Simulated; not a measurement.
Question: Species: Bk+. Configuration: [Rn] 5f9 7p1 (not the ground configuration). Calculated with a radial shooting solver on a logarithmic mesh with Libxc functionals: Dirac Kohn-Sham, PBE, spin-unpolarised, spherical densities, finite nucleus; open shells fill j = l - 1/2 first; Fermi nuclear charge, rms radius 5.82 fm (estimated from 0.836 A^(1/3) + 0.57 fm). Some entries of the table are withheld. Estimate them.

| orbital | occ. | eigenvalue (hartree) | <r^2> (bohr^2) | <r> (bohr) |
|---|---|---|---|---|
| 1s1/2 | 2 | -4840.099 | 0.0002249 | 0.01261 |
| 2s1/2 | 2 | -922.8101 | 0.003282 | 0.05203 |
| 2p1/2 | 2 | -892.6909 | 0.002229 | 0.04177 |
| 2p3/2 | 4 | -709.0876 | 0.003388 | 0.05270 |
| 3s1/2 | 2 | -237.0210 | 0.02127 | 0.1358 |
| 3p1/2 | 2 | -223.0036 | 0.01897 | 0.1271 |
| 3p3/2 | 4 | -180.1142 | 0.02503 | 0.1467 |
| 3d3/2 | 4 | -157.8749 | 0.01865 | 0.1260 |
| 3d5/2 | 6 | -149.4464 | 0.02024 | 0.1317 |
| 4s1/2 | 2 | -62.37978 | 0.09752 | 0.2937 |
| 4p1/2 | 2 | -55.90238 | 0.09651 | 0.2909 |
| 4p3/2 | 4 | -44.42438 | 0.1228 | 0.3287 |
| 4d3/2 | 4 | -34.12487 | 0.1205 | 0.3234 |
| 4d5/2 | 6 | -32.05430 | 0.1286 | 0.3344 |
| 4f5/2 | 6 | -18.48886 | 0.1186 | (1) |
| 4f7/2 | 8 | -17.92556 | 0.1224 | (2) |
| 5s1/2 | 2 | -14.32443 | 0.4056 | 0.6022 |
| 5p1/2 | 2 | -11.69965 | (3) | 0.6221 |
| 5p3/2 | 4 | -8.81603 | (4) | 0.7024 |
| 5d3/2 | 4 | -4.96079 | 0.6817 | 0.7746 |
| 5d5/2 | 6 | -4.53189 | 0.7320 | 0.8026 |
| 6s1/2 | 2 | -2.25865 | 1.991 | 1.334 |
| 6p1/2 | 2 | -1.49174 | 2.504 | 1.491 |
| 6p3/2 | 4 | -1.04709 | 3.488 | 1.758 |
| 5f5/2 | 6 | -0.42788 | 1.854 | 1.218 |
| 5f7/2 | 3 | -0.37453 | 2.026 | 1.267 |
| 7p1/2 | 1 | -0.23800 | 22.56 | 4.480 |
| 7p3/2 | 0 | -0.19996 | 29.54 | 5.138 |

Answer: 
(1) 4f5/2 <r> (bohr): 0.3190
(2) 4f7/2 <r> (bohr): 0.3243
(3) 5p1/2 <r^2> (bohr^2): 0.4348
(4) 5p3/2 <r^2> (bohr^2): 0.5539

The run behind this took 0.22 s on one thread (processor not recorded).
